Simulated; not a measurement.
Input and output for C5H9BO4, SMILES `CC1=CC(C)=[O+][B-](O)(O)O1`.

```yaml
crystal:
  periodic: [false, false, false]
  atoms:
    - {symbol: C, position_ang: [1.779828, -2.142847, -0.742336]}
    - {symbol: C, position_ang: [0.862519, -0.977877, -0.252553]}
    - {symbol: C, position_ang: [-0.241438, -0.464481, -1.055905]}
    - {symbol: C, position_ang: [-1.152734, 0.495467, -0.443053]}
    - {symbol: C, position_ang: [-2.467859, 0.962408, -1.143682]}
    - {symbol: O, position_ang: [-0.929989, 1.008417, 0.774454]}
    - {symbol: B, position_ang: [0.520412, 0.907843, 1.498597]}
    - {symbol: O, position_ang: [0.365308, 0.885056, 2.961798]}
    - {symbol: O, position_ang: [1.367362, 1.999710, 0.986393]}
    - {symbol: O, position_ang: [1.133556, -0.500098, 0.969409]}
    - {symbol: H, position_ang: [1.427704, -2.577997, -1.738687]}
    - {symbol: H, position_ang: [1.809397, -2.966840, 0.054469]}
    - {symbol: H, position_ang: [2.850748, -1.745443, -0.856036]}
    - {symbol: H, position_ang: [-0.453925, -0.888223, -2.084887]}
    - {symbol: H, position_ang: [-2.395745, 2.089521, -1.348867]}
    - {symbol: H, position_ang: [-2.652491, 0.407819, -2.125717]}
    - {symbol: H, position_ang: [-3.355086, 0.805513, -0.434477]}
    - {symbol: H, position_ang: [-0.216358, 0.135062, 3.291812]}
    - {symbol: H, position_ang: [1.704691, 2.562580, 1.748592]}
basis:
  gaussian: {orbitals: def2-TZVPP}
magnetization: {spin_polarized: true, initial_magnetization: 0}
hamiltonian: {xc: {name: HF}}
correlation: {active_space: {window: {electrons: 3, orbitals: 2}}}
output: {forces: true}
```

```sh
$ dft run in.yaml --threads 5 --pin off --events-out ev --progress --plain --max-ram 66560MiB --backend cuda --devices 0, --max-vram 37GiB
```

It prints (some lines left out):

```
Error: invalid value for `correlation.active_space`: it starts from restricted Hartree–Fock orbitals; set hamiltonian.xc: hf without magnetization.spin_polarized
```
